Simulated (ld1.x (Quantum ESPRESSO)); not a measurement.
# Transferability test, TM potential for Ac

ld1.x (Quantum ESPRESSO) 7.5 input, shortened:

```
&input
   title='Ac', zed=89., rel=2, dft='PW91', iswitch=3,
   config='[Rn] 5f-2 6d2 7s1 7p0', rel_dist='average'
 /
 &inputp
   pseudotype=2, tm=.true., lloc=1,
   nlcc=.false.
 /
4
6S  1  0   2.00   0.00  2.50  2.50  0.0
6D  3  2   2.00   0.00  4.20  4.20  0.0
5F  4  3  -2.00   0.35  4.35  4.35  0.0
6P  2  1   6.00   0.00  2.65  2.65  0.0
 &test
   configts(1)='6s2 6p6 6d2 7s1 7p0'
 /
```

Open shells are filled in proportion to 2j + 1 (rel_dist='average').

Occupied shells without a wave of their own: 7s. They enter only through the test configuration that unscreens the potential.

Energies are relative to the spin-unpolarised reference configuration 6s2 6p6 6d2 7s1 7p0; without spin polarisation the order of configurations can differ from experiment. Not all tests gave a result: 1 of 7 tests not solved or not reliable. The p channel is local and has no spin–orbit splitting in the pseudo-atom.

```
  valence configuration  charge  ΔE all-electron (eV)  error AE − PS (meV)
    6s2 6p6 6d1 7s2 7p0       0                -1.753                +1059
    6s2 6p6 6d1 7s1 7p0      +1                 4.550                  -12
    6s2 6p6 6d1 7s0 7p0      +2                15.820                -1869
    6s2 6p6 6d0 7s2 7p0      +1                 3.400                +1413
6s2 6p6 6d1.5 7s1.5 7p0       0                -0.889                 +522
    6s2 6p6 6d2 7s0 7p0      +1                 5.857                -1361
```

These tests converged, but a pseudo level misses the all-electron one widely, so the file describes the atom poorly there or has found another state: 6s2 6p6 6d1 7s2 7p0: 6p by 5.4 eV; 6s2 6p6 6d1 7s1 7p0: 6p by 4.8 eV; 6s2 6p6 6d1 7s0 7p0: 6p by 4.0 eV; 6s2 6p6 6d0 7s2 7p0: 6p by 5.6 eV; 6s2 6p6 6d1.5 7s1.5 7p0: 6p by 5.0 eV; 6s2 6p6 6d2 7s0 7p0: 6p by 4.0 eV. ld1.x printed “convergence not achieved” for 6 of the counted tests; their residual had stalled under 1e-8, short of the target of 1e-14. The 7s level has no wave, so the channel is fitted at the deeper level alone: the likely source of the large errors.

A Bessel basis up to 400 Ry misses an occupied level by 1.25 Ry, so cutoffs and ghosts were not judged. The potential misses its own reference levels by up to 4.7 eV, so it is not fit for use.

Timing: the calculation behind this took 6.9 s (wall time) on one thread (processor not recorded).
